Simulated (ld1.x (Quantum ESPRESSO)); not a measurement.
V: TM pseudisation with PW91, non-relativistic reference atom.

V, norm-conserving Troullier–Martins (Kleinman–Bylander form), made with ld1.x (Quantum ESPRESSO) 7.5 (PW91, non-relativistic). Core [Ar], reference 3d3 4s1 4p1. Waves: 4s (bound): rc 2.05 bohr; 4p (bound): rc 2.65 bohr; 3d (bound): rc 1.30 bohr. Local part: the d channel. Core correction: none.

All-electron outer shells of the reference configuration (PW91, non-relativistic, ld1.x):

```tsv
shell	level (eV)	outermost node (bohr)	outermost maximum (bohr)
3p	-45.34	0.35	0.85
3d	-6.72	–	0.88
4s	-5.50	1.18	2.72
4p	-2.13	1.30	3.54
```

Q: Estimate the cutoffs (Ry, on a coarse ladder) from which the occupation-weighted sum of valence levels, in a spherical-Bessel basis at the reference potential, stays within 10 and 1 mRy of its value at 400 Ry.

A: 110 Ry and 140 Ry.

Q: What does a ghost test show?

A: Ghost states, extra bound levels that the all-electron valence spectrum of the same l lacks: s at -205.4 eV, p at -101.0 eV. A true bound ghost makes a file unfit for plane-wave use.

Q: Which valence shell sets the plane-wave cutoff?

A: 3d: its level needs 120 Ry to come within 1 mRy, against 21 Ry for 4s.

Q: Tests: 3d3 4s2 4p0; 3d3 4s1 4p0; 3d3 4s0 4p0; 3d3 4s1.5 4p0; 3d2 4s2 4p1; 3d2 4s0 4p0; 3d3.5 4s1.5 4p0. Which has the largest error in its energy relative to the reference configuration, and how large is it?

A: 3d2 4s0 4p0, with +183 meV (all-electron minus pseudo) on +47.79 eV.

Cost: the run behind this needed 3.8 s of wall time on one thread (processor not recorded).
